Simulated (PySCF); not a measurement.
# Electronic absorption of C6H6O2

Compound: C6H6O2.
SMILES: `C#CCC(=O)OC=C`

Computed, not measured: TDDFT PBE0/def2-SVPD, vertical, gas phase, core orbitals frozen in the response in PySCF 2.14.0, density-fitted response routines. Isolated species at its GFN2-xTB geometry (one conformer only). Torsions of this conformer, `[CH:1]#[C:2][CH2:3][C:4](=[O:5])[O:6][CH:7]=[CH2:8]`: C2–C3–C4–O5 1°, C3–C4–O6–C7 180°, C4–O6–C7–C8 180°.

**Question.** List the vertical singlet excitations with oscillator strengths and describe the spectrum.

**Answer.** 

```
state  E (eV)  λ (nm)       f  symmetry     main configurations (H = HOMO, L = LUMO)
   S1    5.79   214.1  0.0006         –                     H-3→L (72%), H-1→L (18%)
   S2    6.18   200.5   0.308        A′                                    H→L (88%)
   S3    6.45   192.2  0.0001         –                     H-1→L (78%), H-3→L (18%)
   S4    6.50   190.8   0.053        A′                                  H-2→L (90%)
   S5    6.73   184.1  0.0001         –  H-2→L+3 (46%), H-1→L+4 (17%), H-2→L+1 (15%)
   S6    7.02   176.5  0.0014         –  H-1→L+3 (32%), H-2→L+4 (32%), H-1→L+1 (14%)
   S7    7.05   176.0  0.0024        A″  H-1→L+4 (53%), H-1→L+2 (16%), H-2→L+3 (11%)
   S8    7.14   173.6   0.019        A″                     H→L+1 (73%), H→L+3 (10%)
```

Triplets, Tamm–Dancoff:

```json
{"state": "T1", "E (eV)": "4.22", "λ (nm)": "293.8", "main configurations (H = HOMO, L = LUMO)": "H→L (69%), H→L+2 (20%)"}
{"state": "T2", "E (eV)": "5.27", "λ (nm)": "235.4", "main configurations (H = HOMO, L = LUMO)": "H-3→L (70%), H-1→L (15%), H-3→L+2 (10%)"}
{"state": "T3", "E (eV)": "5.42", "λ (nm)": "228.8", "main configurations (H = HOMO, L = LUMO)": "H-1→L+3 (37%), H-2→L+4 (32%), H-1→L+1 (8%)"}
```

The lowest singlet comes at 214 nm (559 kJ/mol) in the ultraviolet; it is very weak; its leading configuration is HOMO-3→LUMO (72%). The strongest level in the table is S2 at 6.18 eV (200 nm, f = 0.308). Löwdin shares by element: HOMO carbon 61% or more, oxygen 23% (atoms not listed hold the other 17%); LUMO carbon 56% or more, oxygen 20% or more (atoms not listed hold the other 24%). Orbital energies (eV): HOMO-3 -8.69, HOMO-2 -8.13, HOMO-1 -8.12, HOMO -7.62, LUMO -0.69, LUMO+1 0.55, LUMO+2 0.58. The listed states span 1.35 eV, and the widest gap between neighbours is 0.39 eV (S1 to S2). Weighted by f, the mean energy of these states is 6.28 eV. Symmetry labels in Cs follow from the direction of the transition dipole and are given only for states with f of 0.002 or more. Only the lowest 8 singlets were computed, as vertical energies without vibronic structure.

The TDDFT PBE0/def2-SVPD run behind this (14 atoms in its input) took 36 s (wall time) on one thread (processor not recorded).
